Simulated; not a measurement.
`CCBS` + `[CH3][Al]([Cl])[I]` → `[CH3][Al]([Cl])[BH]S` + `CCI`  (formal exchange of groups at a B–C bond)

Isolated molecules relaxed with PBE0-D4/def2-TZVP; ΔE leaves out vibrations. CCSD(T)/CBS is the MP2 limit (def2-TZVPP, def2-QZVPP) plus CCSD(T) − MP2 in def2-TZVPP, frozen cores. This one scheme is used for every species. DFT in def2-TZVPP. Elements past krypton have def2 core potentials. For I outer-core shells are correlated without core-valence functions, which leaves a few kJ/mol of doubt a bond. One conformer a species, not always the lowest.

(1) Is it downhill or uphill in electronic energy at CCSD(T)/CBS, and by how much? (An estimate is asked.)

(2) What do these levels give: revPBE-D4, BLYP-D4, PBE0-D4, BHLYP-D4, CAM-B3LYP-D4, ωB97X-V, ωB97M-V, B2PLYP, r2SCANh, SCS-MP2/def2-TZVPP, CCSD(T)/def2-TZVPP, SCS-MP2/def2-QZVPP? (An estimate is asked.)

Largest T1 diagnostic among the species: 0.013.

Answers

(1) The calculation gave: Uphill: ΔE = +50.3 kcal/mol.

(2) Computed: revPBE-D4 47.8, BLYP-D4 47.5, PBE0-D4 50.8, BHLYP-D4 52.8, CAM-B3LYP-D4 51.4, ωB97X-V 51.0, ωB97M-V 51.9, B2PLYP 50.9, r2SCANh 52.4, SCS-MP2/def2-TZVPP 51.2, CCSD(T)/def2-TZVPP 49.9, SCS-MP2/def2-QZVPP 51.5 kcal/mol.

At CCSD(T), def2-SVP lies +2.4 kcal/mol from the extrapolated value and def2-TZVPP −0.4 kcal/mol. Leaving LDA and LC-ωPBE aside and taking each functional with its dispersion term where it has one, the values, not all of them listed here, spread over 5.8 kcal/mol, from BLYP-D4 to r2SCAN0-D4. LDA lies +1.7 kcal/mol from PBE without D4.

Wall-clock times of runs on species here (7 to 11 atoms): BLYP-D4/def2-TZVPP single point (4 runs), 1.1 to 4.1 s each; BHLYP-D4/def2-TZVPP single point (4 runs), 1.9 to 6.5 s each; B97M-V/def2-TZVPP single point (4 runs), 5 to 17 s each; PBE0-D4/def2-TZVP vibrational analysis (4 runs), 51 s to 4.3 min each. They ran on 2 to 4 threads of Arm Neoverse N1 or Arm Neoverse V2 (where recorded). Some hosts were shared with other jobs. The program was a development build.
